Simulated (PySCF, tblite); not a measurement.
Isomers of C6H6ClO2 (doublet state). Computed with GFN2-xTB (tblite): harmonic, unscaled wavenumbers at the GFN2-xTB geometry, gas phase. This tight-binding method is rough: wavenumbers can miss measured ones by several per cent, in bad cases by 10 to 20. One conformer each. Open shells enter through the occupations alone, without spin polarisation, and single modes of such species can be off by tens of per cent.

Electronic energies: B3LYP/pcH-1 single points on the GFN2-xTB geometries (PySCF, gas phase).

```json
{"SMILES": "OC1=C(O)C[CH]C(Cl)=C1", "electronic energy, lowest = 0 (kcal/mol)": "6.5"}
{"SMILES": "O=CO[C@@H]1C=C[C]1CCl", "electronic energy, lowest = 0 (kcal/mol)": "29.2"}
{"SMILES": "OC1=C(O)C=C(Cl)C[CH]1", "electronic energy, lowest = 0 (kcal/mol)": "0.0"}
{"SMILES": "[H]/[C]=C(\\Cl)[C@@H]1O[C@H](C)C1=O", "electronic energy, lowest = 0 (kcal/mol)": "60.7"}
```

Question: How do GFN2-xTB zero-point energies change the relative energies?

Answer: 
```tsv
SMILES	ZPE (kcal/mol)	of it from modes above 1550 cm⁻¹	electronic (kcal/mol)	with ZPE, lowest = 0 (kcal/mol)	lowest mode (cm⁻¹)	rings
OC1=C(O)C=C(Cl)C[CH]1	65.9	29.3	0.0	0.0	77	1
OC1=C(O)C[CH]C(Cl)=C1	65.4	29.3	6.5	6.0	84	1
O=CO[C@@H]1C=C[C]1CCl	64.9	28.4	29.2	28.2	33	1
[H]/[C]=C(\Cl)[C@@H]1O[C@H](C)C1=O	64.0	31.3	60.7	58.9	33	1
```

The zero-point energies span 1.9 kcal/mol, from `[H]/[C]=C(\Cl)[C@@H]1O[C@H](C)C1=O` to `OC1=C(O)C=C(Cl)C[CH]1`. The order is unchanged.

Question: And how do the electronic energies of GFN2-xTB itself compare?

Answer: `OC1=C(O)C=C(Cl)C[CH]1` 0.0; `OC1=C(O)C[CH]C(Cl)=C1` 6.1; `O=CO[C@@H]1C=C[C]1CCl` 39.7; `[H]/[C]=C(\Cl)[C@@H]1O[C@H](C)C1=O` 66.8 kcal/mol, lowest = 0. Against the energies above, taken from the same isomer `OC1=C(O)C=C(Cl)C[CH]1`, the largest difference is 10.5 kcal/mol.

Question: What do entropy and thermal enthalpy add at 298.15 K and 1 bar (rigid rotor, harmonic oscillator, one conformer each)?

Answer: 
```
                            SMILES  point group  symmetry number  S (cal/(mol K))  H − H(0) (kcal/mol)  ZPE + H − H(0) − TS (kcal/mol)
             OC1=C(O)C=C(Cl)C[CH]1           Cs                1             92.2                 6.01                            44.4
             OC1=C(O)C[CH]C(Cl)=C1           Cs                1             93.1                 6.17                            43.8
             O=CO[C@@H]1C=C[C]1CCl           C1                1             99.2                 6.41                            41.7
[H]/[C]=C(\Cl)[C@@H]1O[C@H](C)C1=O           C1                1            100.8                 6.77                            40.8
```

S holds R ln(2S + 1) for the spin.

Wall times with 15 atoms in the input: PySCF (4 runs), 1.7 to 2.2 min each. They ran on one thread of various AMD EPYC and Arm Neoverse processors. The hosts were shared with other jobs, which can slow a run.
